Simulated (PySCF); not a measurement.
## NMR parameters from quadrupole coupling constants

Compound: In(NHMe2)H3, C2H10InN.
Z-matrix (Å and degrees, PBE0-D3(BJ)/def2-SVP geometry), rows numbered from 1:
```
In
N   1  2.3889
C   2  1.4584  1  110.82
C   2  1.4581  1  110.75  3  -126.43
H   2  1.0200  1  103.59  3   116.81
H   3  1.0986  2  109.73  1    57.37
H   3  1.1001  2  109.19  1   -60.72
H   3  1.1051  2  112.28  1   178.93
H   4  1.1051  2  112.29  1  -178.65
H   4  1.0986  2  109.75  1   -57.06
H   4  1.1000  2  109.22  1    61.06
H   1  1.7461  2   96.63  3   -56.21
H   1  1.7454  2   96.82  3  -176.48
H   1  1.7457  2   95.62  3    63.54
```

Computed at PBE0/pcSseg-1 (def2-TZVP on In) (PySCF, non-relativistic but for the core potentials past Kr):

```tsv
atom	environment	nucleus	spin I	Q (b)	CQ = χzz (MHz)	η
N2	nitrogen bonded to 2 C, In and H	14N	1	0.02044	-4.202	0.135
```

**Question.** Which field gradients stand behind these couplings (CQ in MHz = 234.96 × Q in b × Vzz in au)?

**Answer.** Vxx = −Vzz(1 − η)/2 and Vyy = −Vzz(1 + η)/2, in au:

```tsv
atom	Vxx (au)	Vyy (au)	Vzz (au)	Vzz (10²¹ V/m²)
N2	0.379	0.496	-0.875	-8.50
```

**Question.** At 21.15 T, set νQ = 3|CQ|/[2I(2I − 1)] beside the Larmor frequency (|g| × 7.62259 MHz/T × B; g(14N) = 0.40376), and give PQ = |CQ|√(1 + η²/3).

**Answer.** 
| atom | PQ (MHz) | νQ (MHz) | ν0 (MHz) | νQ/ν0 |
| --- | --- | --- | --- | --- |
| N2 | 4.215 | 6.304 | 65.09 | 0.097 |

For N2: PQ = 4.202 × 1.0030, νQ = 4.202 × 1.5000, ν0 = 3.0777 MHz/T × 21.15 T.

**Question.** First-order 14N doublet splittings with the field along y and x of the gradient, (3/4)|CQ|(1 ± η)?

**Answer.** N2: 3.576 and 2.727 MHz.

**Question.** Take a correlation time of 5 ps, isotropic tumbling and extreme narrowing. What quadrupolar relaxation rates and linewidths follow?

**Answer.** 1/T1 = 1/T2 = (3π²/10)(2I + 3)/[I²(2I − 1)] × PQ² × τc; the width is 1/(πT2).

| site | spin factor (2I + 3)/[I²(2I − 1)] | 1/T1 (s⁻¹) | T1 (ms) | linewidth (Hz) |
| --- | --- | --- | --- | --- |
| 14N at N2 | 5.000 | 1320 | 0.76 | 419 |

The couplings are those of the rigid, isolated species; surroundings and motion change them. Atoms past krypton carry effective core potentials; spin–orbit coupling is left out. The basis is small and wasn't made for field gradients, so the couplings can be 20 % off.

These values come from a run that also computed NMR shieldings. Time: 20 s (grids of density and orbitals included); peak memory 0.84 GiB. Hardware: one thread of an Arm Neoverse V1, shared host.
